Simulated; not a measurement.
## Nudged elastic band run: CH$_{6}$O$_{2}$Sn

The input (input.yaml):

```yaml
crystal:
  periodic: [false, false, false]
  atoms:
    - { symbol: Sn, position_ang: [-0.017187, 0.059938, 0.375942] }
    - { symbol: H, position_ang: [0.057909, 0.027187, 2.104348] }
    - { symbol: O, position_ang: [1.843596, -0.14685, -0.332708] }
    - { symbol: H, position_ang: [2.405437, -0.695282, 0.231342] }
    - { symbol: C, position_ang: [-0.844291, 1.761569, -0.630666] }
    - { symbol: H, position_ang: [-1.839991, 1.494296, -1.009039] }
    - { symbol: H, position_ang: [-0.918481, 2.622049, 0.04887] }
    - { symbol: H, position_ang: [-0.178982, 2.007664, -1.470239] }
    - { symbol: O, position_ang: [-1.117074, -1.480219, -0.270035] }
    - { symbol: H, position_ang: [-0.726438, -2.34155, -0.069815] }
basis:
  gaussian: { orbitals: def2-SVP }
hamiltonian:
  xc: b3lyp
neb:
  order_check: false
  images: 9
  f_tol: 0.03
  max_iterations: 60
  final_atoms:
    - { symbol: Sn, position_ang: [-1.11332944, 0.08874464, 0.7814558] }
    - { symbol: H, position_ang: [1.71872887, -0.37898792, 1.61998064] }
    - { symbol: O, position_ang: [1.3348931, 0.09254795, 0.86592146] }
    - { symbol: H, position_ang: [1.14472627, -0.60858799, 0.17739649] }
    - { symbol: C, position_ang: [-0.93779334, 1.70988899, -0.71302989] }
    - { symbol: H, position_ang: [-1.93371701, 1.97019578, -1.10956342] }
    - { symbol: H, position_ang: [-0.4970303, 2.61505456, -0.26393484] }
    - { symbol: H, position_ang: [-0.30103644, 1.36233655, -1.54126925] }
    - { symbol: O, position_ang: [-0.28080483, -1.314157, -0.547081] }
    - { symbol: H, position_ang: [-0.47013888, -2.22823354, -0.29187598] }
  initial_path:
    images:
      - { positions_ang: [[-0.017187, 0.059938, 0.375942], [0.057909, 0.027187, 2.104348], [1.843596, -0.14685, -0.332708], [2.405437, -0.695282, 0.231342], [-0.844291, 1.761569, -0.630666], [-1.839991, 1.494296, -1.009039], [-0.918481, 2.622049, 0.04887], [-0.178982, 2.007664, -1.470239], [-1.117074, -1.480219, -0.270035], [-0.726438, -2.34155, -0.069815]] }
      - { positions_ang: [[-0.01356228, 0.04790303, 0.30035038], [0.2608953, 0.01960444, 2.00643869], [1.8868697, -0.1162771, -0.13600518], [2.40111533, -0.74477473, 0.29058656], [-0.87834983, 1.76033153, -0.64670391], [-1.88453778, 1.49499547, -1.0012575], [-0.93687432, 2.60396508, 0.05563673], [-0.24242508, 2.03514094, -1.49851849], [-1.07451962, -1.50383022, -0.35255065], [-0.85411342, -2.28825644, -0.03997662]] }
      - { positions_ang: [[-0.00993755, 0.03586806, 0.22475876], [0.46388159, 0.01202188, 1.90852937], [1.93014339, -0.08570419, 0.06069764], [2.39679366, -0.79426745, 0.34983111], [-0.91240865, 1.75909406, -0.66274183], [-1.92908457, 1.49569494, -0.993476], [-0.95526765, 2.58588117, 0.06240347], [-0.30586815, 2.06261787, -1.52679798], [-1.03196523, -1.52744145, -0.4350663], [-0.98178885, -2.23496289, -0.01013824]] }
      - { positions_ang: [[-0.00631283, 0.02383309, 0.14916714], [0.66686789, 0.00443932, 1.81062006], [1.97341709, -0.05513129, 0.25740046], [2.392472, -0.84376018, 0.40907567], [-0.94646748, 1.75785659, -0.67877974], [-1.97363135, 1.49639441, -0.9856945], [-0.97366097, 2.56779725, 0.0691702], [-0.36931123, 2.09009481, -1.55507747], [-0.98941085, -1.55105267, -0.51758196], [-1.10946427, -2.18166933, 0.01970014]] }
      - { positions_ang: [[-0.00268811, 0.01179812, 0.07357552], [0.86985418, -0.00314324, 1.71271075], [2.01669079, -0.02455838, 0.45410328], [2.38815033, -0.89325291, 0.46832022], [-0.9805263, 1.75661912, -0.69481766], [-2.01817813, 1.49709389, -0.97791299], [-0.9920543, 2.54971333, 0.07593693], [-0.4327543, 2.11757175, -1.58335696], [-0.94685646, -1.57466389, -0.60009761], [-1.23713969, -2.12837578, 0.04953852]] }
      - { positions_ang: [[0.00093661, -0.00023685, -0.0020161], [1.07284048, -0.0107258, 1.61480143], [2.05996449, 0.00601452, 0.6508061], [2.38382866, -0.94274564, 0.52756478], [-1.01458513, 1.75538165, -0.71085557], [-2.06272492, 1.49779336, -0.97013149], [-1.01044762, 2.53162942, 0.08270367], [-0.49619738, 2.14504868, -1.61163645], [-0.90430208, -1.59827512, -0.68261326], [-1.36481511, -2.07508222, 0.0793769]] }
      - { positions_ang: [[-0.2219166, 0.01755945, 0.15467828], [1.20201815, -0.08437822, 1.61583727], [1.91495021, 0.02332121, 0.69382917], [2.13600818, -0.87591411, 0.45753112], [-0.99922677, 1.74628312, -0.71129044], [-2.03692334, 1.59227384, -0.99801788], [-0.90776415, 2.54831445, 0.01337596], [-0.45716519, 1.98850625, -1.59756301], [-0.77960263, -1.54145149, -0.65550681], [-1.18587987, -2.10571249, 0.00512632]] }
      - { positions_ang: [[-0.44476981, 0.03535575, 0.31137266], [1.33119583, -0.15803065, 1.61687312], [1.76993593, 0.04062789, 0.73685224], [1.8881877, -0.80908258, 0.38749746], [-0.98386841, 1.73718459, -0.7117253], [-2.01112176, 1.68675433, -1.02590426], [-0.80508069, 2.56499947, -0.05595174], [-0.418133, 1.83196383, -1.58348957], [-0.65490318, -1.48462787, -0.62840035], [-1.00694462, -2.13634275, -0.06912425]] }
      - { positions_ang: [[-0.66762302, 0.05315204, 0.46806704], [1.46037351, -0.23168307, 1.61790896], [1.62492166, 0.05793458, 0.77987532], [1.64036723, -0.74225105, 0.31746381], [-0.96851005, 1.72808606, -0.71216017], [-1.98532018, 1.78123481, -1.05379065], [-0.70239723, 2.5816845, -0.12527944], [-0.37910082, 1.6754214, -1.56941613], [-0.53020373, -1.42780425, -0.6012939], [-0.82800937, -2.16697302, -0.14337483]] }
      - { positions_ang: [[-0.89047623, 0.07094834, 0.62476142], [1.58955119, -0.3053355, 1.6189448], [1.47990738, 0.07524126, 0.82289839], [1.39254675, -0.67541952, 0.24743015], [-0.95315169, 1.71898753, -0.71259503], [-1.95951859, 1.8757153, -1.08167703], [-0.59971376, 2.59836953, -0.19460714], [-0.34006863, 1.51887897, -1.55534269], [-0.40550428, -1.37098063, -0.57418745], [-0.64907413, -2.19760328, -0.2176254]] }
      - { positions_ang: [[-1.11332944, 0.08874464, 0.7814558], [1.71872887, -0.37898792, 1.61998064], [1.3348931, 0.09254795, 0.86592146], [1.14472627, -0.60858799, 0.17739649], [-0.93779334, 1.70988899, -0.71302989], [-1.93371701, 1.97019578, -1.10956342], [-0.4970303, 2.61505456, -0.26393484], [-0.30103644, 1.36233655, -1.54126925], [-0.28080483, -1.314157, -0.547081], [-0.47013888, -2.22823354, -0.29187598]] }
```

Command:

```bash
$ dft run input.yaml --threads 2 --pin off --max-ram 3072MiB --backend cpu --events-out ev --progress --plain --runs-dir out
```

Output, in part (warnings, iteration lines, the closing report on the highest movable image, with atoms numbered from 0):

```
NEB end point (image 0): max|allowed force component| = 2.777e-2 eV/Å (the criterion of neb.relax_end_points is 1.000e-2)
NEB end point (image 10): max|allowed force component| = 9.491e-3 eV/Å (the criterion of neb.relax_end_points is 1.000e-2)
NEB iter   1: max|band force component| = 9.961e0 eV/Å  barrier→ = 3.0537 eV  barrier← = 3.5731 eV  Δτ_max = 0.1984 Å  (295 SCF iters)
NEB iter   2: max|band force component| = 1.836e0 eV/Å  barrier→ = 2.1799 eV  barrier← = 2.6992 eV  Δτ_max = 0.1953 Å  (305 SCF iters)
NEB iter   3: max|band force component| = 1.450e0 eV/Å  barrier→ = 1.8945 eV  barrier← = 2.4138 eV  Δτ_max = 0.2000 Å  (280 SCF iters)
NEB iter   4: max|band force component| = 1.536e0 eV/Å  barrier→ = 1.9434 eV  barrier← = 2.4627 eV  Δτ_max = 0.1010 Å  (271 SCF iters)
NEB iter   5: max|band force component| = 7.917e-1 eV/Å  barrier→ = 1.9239 eV  barrier← = 2.4433 eV  Δτ_max = 0.0997 Å  (269 SCF iters)
NEB iter   6: max|band force component| = 1.226e0 eV/Å  barrier→ = 1.8297 eV  barrier← = 2.3490 eV  Δτ_max = 0.1001 Å  (271 SCF iters)
NEB iter   7: max|band force component| = 9.987e-1 eV/Å  barrier→ = 1.6491 eV  barrier← = 2.1685 eV  Δτ_max = 0.0998 Å  (270 SCF iters)
NEB iter   8: max|band force component| = 1.040e0 eV/Å  barrier→ = 1.5685 eV  barrier← = 2.0878 eV  CI = image 3  Δτ_max = 0.1976 Å  (270 SCF iters)
NEB iter   9: max|band force component| = 1.163e0 eV/Å  barrier→ = 1.7112 eV  barrier← = 2.2305 eV  CI = image 3  Δτ_max = 0.1996 Å  (277 SCF iters)
NEB iter  10: max|band force component| = 2.456e0 eV/Å  barrier→ = 1.9042 eV  barrier← = 2.4235 eV  CI = image 3  Δτ_max = 0.0996 Å  (276 SCF iters)
NEB iter  11: max|band force component| = 1.099e0 eV/Å  barrier→ = 1.8359 eV  barrier← = 2.3553 eV  CI = image 3  Δτ_max = 0.0738 Å  (263 SCF iters)
NEB iter  12: max|band force component| = 2.632e-1 eV/Å  barrier→ = 1.8249 eV  barrier← = 2.3443 eV  CI = image 3  Δτ_max = 0.0342 Å  (266 SCF iters)
NEB iter  13: max|band force component| = 1.753e-1 eV/Å  barrier→ = 1.8232 eV  barrier← = 2.3426 eV  CI = image 3  Δτ_max = 0.0307 Å  (259 SCF iters)
NEB iter  14: max|band force component| = 1.034e-1 eV/Å  barrier→ = 1.8230 eV  barrier← = 2.3423 eV  CI = image 3  Δτ_max = 0.0213 Å  (246 SCF iters)
NEB iter  15: max|band force component| = 6.727e-2 eV/Å  barrier→ = 1.8226 eV  barrier← = 2.3420 eV  CI = image 3  Δτ_max = 0.0524 Å  (252 SCF iters)
NEB iter  16: max|band force component| = 3.794e-2 eV/Å  barrier→ = 1.8224 eV  barrier← = 2.3418 eV  CI = image 3  Δτ_max = 0.0272 Å  (269 SCF iters)
NEB iter  17: max|band force component| = 4.354e-2 eV/Å  barrier→ = 1.8223 eV  barrier← = 2.3416 eV  CI = image 3  Δτ_max = 0.0136 Å  (260 SCF iters)
NEB iter  18: max|band force component| = 1.797e-2 eV/Å  barrier→ = 1.8222 eV  barrier← = 2.3415 eV  CI = image 3  Δτ_max = 0.0272 Å  (456 SCF iters)
NEB iter  19: max|band force component| = 1.248e-1 eV/Å  barrier→ = 1.8220 eV  barrier← = 2.3413 eV  CI = image 3  Δτ_max = 0.0545 Å  (34 SCF iters)
NEB iter  20: max|band force component| = 1.071e-1 eV/Å  barrier→ = 1.8220 eV  barrier← = 2.3413 eV  CI = image 3  Δτ_max = 0.1092 Å  (258 SCF iters)
NEB iter  21: max|band force component| = 1.894e-1 eV/Å  barrier→ = 1.8217 eV  barrier← = 2.3410 eV  CI = image 3  Δτ_max = 0.0546 Å  (265 SCF iters)
NEB iter  22: max|band force component| = 5.765e-2 eV/Å  barrier→ = 1.8216 eV  barrier← = 2.3410 eV  CI = image 3  Δτ_max = 0.0276 Å  (230 SCF iters)
NEB iter  23: max|band force component| = 3.202e-2 eV/Å  barrier→ = 1.8216 eV  barrier← = 2.3409 eV  CI = image 3  Δτ_max = 0.0106 Å  (235 SCF iters)
NEB iter  24: max|band force component| = 2.569e-2 eV/Å  barrier→ = 1.8216 eV  barrier← = 2.3409 eV  CI = image 3  Δτ_max = 0.0000 Å  (454 SCF iters)
Total energy: -11056.78174751 eV, -406.3292346652 hartree
Atom 0 at    -0.277610     0.157662     0.611573 Å, force     0.000293     0.001147    -0.000140 eV/Å
Atom 1 at     1.110563    -0.173238     1.664623 Å, force     0.000025     0.000396     0.000053 eV/Å
Atom 2 at     1.869565    -0.024020     0.282244 Å, force    -0.000210    -0.001127     0.000139 eV/Å
Atom 3 at     2.141811    -0.905103    -0.027723 Å, force     0.000132     0.000144    -0.000209 eV/Å
Atom 4 at    -0.932742     1.776227    -0.673683 Å, force     0.002082    -0.002336     0.001338 eV/Å
Atom 5 at    -1.549124     1.338332    -1.471462 Å, force    -0.000470     0.000432    -0.000592 eV/Å
Atom 6 at    -1.508823     2.524219    -0.112003 Å, force    -0.001065     0.000435    -0.000364 eV/Å
Atom 7 at    -0.027893     2.238054    -1.095708 Å, force    -0.000510     0.000961     0.000028 eV/Å
Atom 8 at    -1.109516    -1.399206    -0.350718 Å, force    -0.000681    -0.000289    -0.000533 eV/Å
Atom 9 at    -1.051732    -2.224125     0.150857 Å, force     0.000405     0.000236     0.000279 eV/Å
Dipole moment:    -0.145722    -0.104625     0.247918 e Å
```

It converged. The band force fell under the threshold earlier too, but the program's further tests of the path sent the band on. Neighbouring images differ by up to 1.6 eV, so the band resolves the path poorly. A vibrational analysis at the climbing image gives one clearly imaginary mode, 1198i cm⁻¹: a first-order saddle point. The orbitals stay closed-shell, which can raise the energy where a bond breaks towards radicals; this wasn't checked here.

Final band (atoms are numbered from 1 in the order of the input):

```
image  path coordinate (Å)  energy (kJ/mol)  Sn1–H2 (Å)  H2–O3 (Å)
    0                 0.00              0.0        1.73       3.03
    1                 0.78             -0.2        1.73       3.04
    2                 1.56             43.1        1.71       2.48
    3                 2.35            175.8        1.77       1.58
    4                 2.93             21.2        2.15       1.02
    5                 3.51            -24.2        2.71       0.97
    6                 4.09            -39.7        2.94       0.97
    7                 4.67            -49.0        3.01       0.97
    8                 5.25            -49.4        3.00       0.97
    9                 5.84            -49.9        2.99       0.97
   10                 6.42            -50.1        2.99       0.97
```

Time of the run: 9.8 min on 2 threads of Arm Neoverse V1, on a shared host, peak memory 0.22 GiB.
